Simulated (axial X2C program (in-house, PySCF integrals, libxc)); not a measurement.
The numbers below are computed, except where a source is named.
## ThS⁺: input and output of an open-shell CI run

Program: an axial X2C code built on PySCF integrals.

Input and command:
```json
{"zs": [90, 16], "q": 1, "bas": ["dyall-v3z", "dyall-v3z"], "r0": 2.37, "metal": 0, "shells": [[3, [0, 1, 2, 3], 0], [0, [0], 1], [2, [1, 2], 0]], "fix": 0, "emax": 2.2, "nroots": 6}
```
```bash
python soci.py task.json out
```

Keys: zs atomic numbers; q charge; bas basis sets; r0 starting distance in Å; metal index of the metal atom; shells open shells as [l, |m| values, electrons]; fix electron count of the first shell held; emax energy window in eV; nroots roots for each Ω.

Output at R = 2.316 Å:

```
average of configuration f0 s1 d(πδ)0
basis functions 273  fitting functions 1224
iter      average energy  largest gradient
   1     -26866.720354711   5.58e+01
   2     -26867.390509673   5.33e+01
   3     -26868.047369281   4.90e+01
   4     -26868.555690710   4.41e+01
   5     -26869.791526038   3.19e+01
   6     -26870.243370293   2.49e+01
   7     -26870.613755167   1.02e+01
   8     -26870.703870711   2.22e+00
   9     -26870.734883784   1.47e+00
  10     -26870.741415284   8.65e-01
  11     -26870.744666031   4.79e-01
  12     -26870.745868720   1.88e-01
  13     -26870.746121935   2.70e-02
  14     -26870.746170034   3.50e-02
  15     -26870.746180577   1.33e-02
  16     -26870.746182791   8.97e-03
  17     -26870.746183247   3.15e-03
  18     -26870.746183398   1.02e-03
  19     -26870.746183430   3.97e-04
  20     -26870.746183435   2.97e-04
  21     -26870.746183436   7.67e-05
  22     -26870.746183437   1.02e-04
  23     -26870.746183437   2.93e-05
  24     -26870.746183437   1.67e-05
converged
CI levels
2*Omega        energy/Eh    cm-1   g(par)  dipole/D  leading shell counts
    1    -26870.74618344        0   1.999   -4.806  {'0 1 0': 1.0}
    3    -26870.73237974     3030   2.011   -5.456  {'0 0 1': 1.0}
    5    -26870.72296537     5096   6.002   -5.377  {'0 0 1': 1.0}
    1    -26870.70100942     9915   0.157   -3.019  {'0 0 1': 1.0}
    1    -26870.66948613    16833   1.818   -1.753  {'1 0 0': 1.0}
```

Dipoles in the output refer to the first atom as origin, so for this ion they depend on that choice.

There is no dynamic correlation: spin–orbit spacings and, for f shells, spacings inside one term are the most reliable numbers, splittings between terms come out too wide, and energies between configurations are not reliable, so the lowest level need not be the ground state of the molecule. At most 6 roots were kept for each Ω > 0 (twice that for Ω = 0) within 2.2 eV of the lowest, so higher up levels can be missing between those listed; levels with Ω > 0 are doubly degenerate and listed once, Ω = 0 levels singly. Some active spinors are only partly of the character that their shell is named for, so the shell names and counts are nominal. States that fill the shells left empty in the average are placed too high.

The run behind this (2 atoms in its input) needed 4.2 s of wall time on one thread of AMD EPYC 7R43 (Zen 3). The host was shared with other jobs, which can slow a run.
